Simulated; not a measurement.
The numbers below are computed, except where a source is named.
All-electron atom: P III in [Ne] 3s2 3p1. Level of theory: scalar-relativistic Kohn-Sham, PBE, spin-polarised, spherical densities, finite nucleus; open shells are filled with parallel spins first; Fermi nuclear charge, rms radius 3.1889 fm (a radial shooting solver on a logarithmic mesh with Libxc functionals).

Unscreened Slater integrals over Kohn-Sham orbitals (cm^-1). They are taken over the spin-up orbitals. Empty in this configuration: 3d.

\begin{tabular}{lr}
integral & value \\ \hline
F0(3p,3p) & 100840 \\
F2(3p,3p) & 51715 \\
F0(3p,3s) & 106560 \\
G1(3p,3s) & 71144 \\
F0(3p,2p) & 136430 \\
F2(3p,2p) & 23076 \\
G0(3p,2p) & 9480.5 \\
G2(3p,2p) & 9330.6 \\
F0(3p,2s) & 135040 \\
G1(3p,2s) & 7341.6 \\
F0(3p,3d) & 85821 \\
F2(3p,3d) & 41486 \\
G1(3p,3d) & 51982 \\
G3(3p,3d) & 31280 \\
F0(3s,3s) & 113460 \\
F0(3s,2p) & 150100 \\
G1(3s,2p) & 11219 \\
F0(3s,2s) & 148960 \\
G0(3s,2s) & 8941.7 \\
F0(3s,3d) & 89371 \\
G2(3s,3d) & 37831 \\
F0(2p,2p) & 416560 \\
F2(2p,2p) & 191930 \\
F0(2p,2s) & 396560 \\
G1(2p,2s) & 235850 \\
F0(2p,3d) & 102390 \\
F2(2p,3d) & 11775 \\
G1(2p,3d) & 6046.0 \\
G3(2p,3d) & 3374.8 \\
F0(2s,2s) & 383450 \\
F0(2s,3d) & 102360 \\
G2(2s,3d) & 4674.0 \\
F0(3d,3d) & 75942 \\
F2(3d,3d) & 37469 \\
F4(3d,3d) & 23845 \\
\end{tabular}

Derived for the open shells (J is the average intra-shell exchange parameter used in DFT+U). 3p: J = F2/5 = 10340 cm^-1.

Cost: the run behind this took 0.17 s of wall time on one thread (processor not recorded).
